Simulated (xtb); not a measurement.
xtb input (GFN1-xTB):

```bash
xtb mol.xyz --gfn 1 --opt tight --chrg 1 --uhf 0
```
mol.xyz:
```
3

In     0.00000000     0.00000000     0.00000000
Cl     0.00000000     0.00000000     2.22420773
Cl    -0.00000000    -0.00000000    -2.22420773
```

End of the output:

```
         :::::::::::::::::::::::::::::::::::::::::::::::::::::
         ::                     SUMMARY                     ::
         :::::::::::::::::::::::::::::::::::::::::::::::::::::
         :: total energy              -9.623266257927 Eh    ::
         :: gradient norm              0.000276507730 Eh/a0 ::
         :: HOMO-LUMO gap              3.437291714435 eV    ::
         ::.................................................::
         :: SCC energy                -9.639786637761 Eh    ::
         :: -> electrostatic           0.090953955984 Eh    ::
         :: repulsion energy           0.017454461314 Eh    ::
         :: dispersion energy         -0.000934081480 Eh    ::
         :: halogen bond corr.         0.000000000000 Eh    ::
         :: add. restraining           0.000000000000 Eh    ::
         :: total charge               1.000000000000 e     ::
         :::::::::::::::::::::::::::::::::::::::::::::::::::::

           -------------------------------------------------
          |                Property Printout                |
           -------------------------------------------------

    * Orbital Energies and Occupations

         #    Occupation            Energy/Eh            Energy/eV
      -------------------------------------------------------------
         1        2.0000           -1.1129378             -30.2846
         2        2.0000           -1.1036743             -30.0325
         3        2.0000           -0.8309500             -22.6113
         4        2.0000           -0.6573167             -17.8865
         5        2.0000           -0.6496572             -17.6781
         6        2.0000           -0.6496572             -17.6781
         7        2.0000           -0.6428345             -17.4924
         8        2.0000           -0.6428345             -17.4924 (HOMO)
         9                         -0.5165163             -14.0551 (LUMO)
        10                         -0.3325445              -9.0490
        11                         -0.3325445              -9.0490
        12                         -0.2973580              -8.0915
        13                         -0.2973580              -8.0915
        14                         -0.2968240              -8.0770
        15                         -0.2968240              -8.0770
        16                         -0.2479061              -6.7459
        17                         -0.2383705              -6.4864
        18                         -0.2372670              -6.4564
        19                         -0.2372670              -6.4564
       ...                                ...                  ...
        27                          0.4008219              10.9069
      -------------------------------------------------------------
                  HL-Gap            0.1263181 Eh            3.4373 eV
             Fermi-level           -0.5796754 Eh          -15.7738 eV

  Mulliken/CM5 charges         n(s)   n(p)   n(d)
     1In    0.74455  0.76789   1.532  0.570  0.154
     2Cl    0.12772  0.11606   1.919  4.955 -0.001
     3Cl    0.12772  0.11606   1.919  4.955 -0.001

Wiberg/Mayer (AO) data.
largest (>0.10) Wiberg bond orders for each atom

 ---------------------------------------------------------------------------
     #   Z sym  total        # sym  WBO       # sym  WBO       # sym  WBO
 ---------------------------------------------------------------------------
     1  49 In   2.001 --     2 Cl   1.000     3 Cl   1.000
     2  17 Cl   1.461 --     1 In   1.000     3 Cl   0.460
     3  17 Cl   1.461 --     1 In   1.000     2 Cl   0.460
 ---------------------------------------------------------------------------

Topologies differ in total number of bonds
Writing topology from bond orders to xtbtopo.mol

 dipole moment from electron density (au)
     X       Y       Z
   0.0000  -0.0000   0.0000  total (Debye):    0.000

           -------------------------------------------------
Note: The following floating-point exceptions are signalling: IEEE_UNDERFLOW_FLAG IEEE_DENORMAL
normal termination of xtb
          |                Geometry Summary                 |
           -------------------------------------------------

      molecular mass/u    :      185.7239618
   center of mass at/Å    :       -0.0000000       0.0000000       0.0000000
  moments of inertia/u·Å² :        0.1124760E-27   0.3693452E+03   0.3693452E+03
rotational constants/cm⁻¹ :        0.1498777E+30   0.4564194E-01   0.4564194E-01

 * 2 selected distances

     #   Z          #   Z                                           value/Å
     1  49 In       2  17 Cl                                      2.2823127 (max)
     1  49 In       3  17 Cl                                      2.2823127

 * 1 distinct bonds (by element types)

   Z      Z             #   av. dist./Å        max./Å        min./Å
  17 Cl  49 In          2     2.2823127     2.2823127     2.2823127

optimized geometry written to: xtbopt.xyz

           -------------------------------------------------
          | TOTAL ENERGY               -9.623266257927 Eh   |
          | GRADIENT NORM               0.000276507730 Eh/α |
          | HOMO-LUMO GAP               3.437291714435 eV   |
           -------------------------------------------------

------------------------------------------------------------------------
------------------------------------------------------------------------
 total:
 SCF:
 ANC optimizer:
```
